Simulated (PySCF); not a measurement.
These 3 structures share the formula C4H10O2Si. Theory: PBE0-D3(BJ)/def2-SVP geometry optimisation, gas phase (PySCF). Energies are electronic, without zero-point or thermal terms, for one conformer each. No frequencies were run at this level. Point groups hold within 0.08 Å.

Question: Rank from lowest to highest electronic energy at this level (kJ/mol).
A. SiHMe2(OAc) (`[SiH](C)(OC(=O)C)C`)
B. `[CH3:1][Si:2]([CH3:3])([CH3:4])[O:5][CH:6]=[O:7]` with Si2–O5–C6–O7 0°
C. `[CH3:1][CH2:2][O:3]/[CH:4]=[CH:5]\[O:6][SiH3:7]` with C1–C2–O3–C4 176°, C2–O3–C4–C5 133°, C4–C5–O6–Si7 -2°

Answer: B (0.0), A (15.5), C (283.2).

As drawn, the lowest has a C=O bond, a C(=O)–O unit and an Si–C bond, which the highest lacks; the highest has a C=C bond outside aromatic rings, which the lowest lacks.

| SMILES | E (Eh) | E rel (kJ/mol) | dipole (D) | point group | A, B, C (MHz) |
| --- | --- | --- | --- | --- | --- |
| C[Si](C)(C)OC=O | -597.69487 | 0.0 | 2.09 | – | 2933, 1561, 1522 |
| [H][Si](C)(C)OC(C)=O | -597.68895 | 15.5 | 2.11 | C1 | 3755, 1367, 1113 |
| CCO/C=C\O[SiH3] | -597.58702 | 283.2 | 2.24 | C1 | 3247, 1462, 1056 |

Q: How do the relative energies change in single points at PBE0/pcSseg-1 (no added dispersion term) on the same geometries?

A: 
| SMILES | PBE0-D3(BJ)/def2-SVP (kJ/mol) | PBE0/pcSseg-1 (kJ/mol) | shift |
| --- | --- | --- | --- |
| C[Si](C)(C)OC=O | 0.0 | 0.0 | 0.0 |
| [H][Si](C)(C)OC(C)=O | 15.5 | 15.2 | -0.3 |
| CCO/C=C\O[SiH3] | 283.2 | 291.7 | +8.5 |

Each column counts from its own lowest isomer. The order is unchanged; the largest shift is 8.5 kJ/mol.

Q: As an exercise, what shares would exp(−E/RT) give at 500 K from these electronic energies alone (no entropy, no degeneracies)?

A: RT = 4.157 kJ/mol: C[Si](C)(C)OC=O 97.7 %, [H][Si](C)(C)OC(C)=O 2.3 %, CCO/C=C\O[SiH3] under 0.1 %.

Wall-clock times with 17 atoms in the input: PBE0/pcSseg-1 NMR shielding (3 runs), 21 to 45 s each; PBE0-D3(BJ)/def2-SVP geometry optimisation (3 runs), 86 s to 2.4 min each. They ran on one thread of AMD EPYC or Arm Neoverse V2 (where recorded). The times give a sense of scale, and aren't a controlled comparison. Some hosts were shared with other jobs.
